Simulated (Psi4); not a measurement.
HgI (SMILES [I][Hg]), doublet, geometry from GFN2-xTB (such geometries of metal compounds can be far from the true shape) (the spin is typed, not shown lowest) (core potentials on Hg, I).

The Psi4 input:
```
memory 2 GB

molecule mol {
0 2
Hg   -0.000000   -0.000000   -1.184662
I     0.000000    0.000000    1.788169
}

set {
  basis def2-svp
  reference uks
}

energy('r2scan')
print_variables()
```

What does this run give for the number of basis functions, dipole moment, nuclear repulsion energy?


```yaml
number_of_basis_functions: 58
dipole_moment: 2.48 D
nuclear_repulsion_energy: 89.0022 Eh
```

These values belong to the state on which the SCF converged, which isn't shown to be the lowest.
